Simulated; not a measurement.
One change: `C=COCc1ccccc1` becomes `CS(=O)(=O)c1ccccc1`.

PBE0-D4/def2-TZVP geometries, multiplicity 1. Each molecule was computed in one conformer, which needn't be the lowest.

```csv
property,`C=COCc1ccccc1`
HOMO–LUMO gap (PBE/def2-TZVPP) / eV,3.87
HOMO energy (B3LYP/def2-TZVPP) / eV,-6.29
LUMO energy (PBE0/def2-TZVPP) / eV,-0.50
HOMO–LUMO gap (PBE0/def2-TZVPP) / eV,6.01
HOMO energy (PBE/def2-TZVPP) / eV,-5.30
LUMO energy (B3LYP/def2-TZVPP) / eV,-0.68
```

Question: Give the same properties after the change, and the shifts. (Best estimate.)

Answer: Computed: 
```tsv
property	`CS(=O)(=O)c1ccccc1`	shift
HOMO–LUMO gap (PBE/def2-TZVPP) / eV	4.67	0.80
HOMO energy (B3LYP/def2-TZVPP) / eV	-7.74	-1.45
LUMO energy (PBE0/def2-TZVPP) / eV	-1.32	-0.82
HOMO–LUMO gap (PBE0/def2-TZVPP) / eV	6.64	0.63
HOMO energy (PBE/def2-TZVPP) / eV	-6.84	-1.54
LUMO energy (B3LYP/def2-TZVPP) / eV	-1.50	-0.82
```

With PBE0 the HOMO falls by 1.45 eV and the LUMO falls by 0.82 eV, so the gap widens by about 0.63 eV. PBE moves the HOMO by -1.54 eV and ωB97M-V by -1.29 eV.

B3LYP here is the variant with VWN-RPA as its local correlation; programs differ in this.

Positive LUMOs are unbound, so they and the gaps depend on the basis.

Wall times of runs on species here (18 to 20 atoms): PBE0-D4/def2-TZVPP single point (2 runs), 2.7 to 2.9 s each; PBE0-D4/def2-TZVP relaxation (2 runs), 11 to 21 s each. They ran on one NVIDIA H100 GPU, with 4 to 6 threads of AMD EPYC 7R13 (where recorded). Some hosts and some GPUs were shared, so the times are rough. The program was a development build.
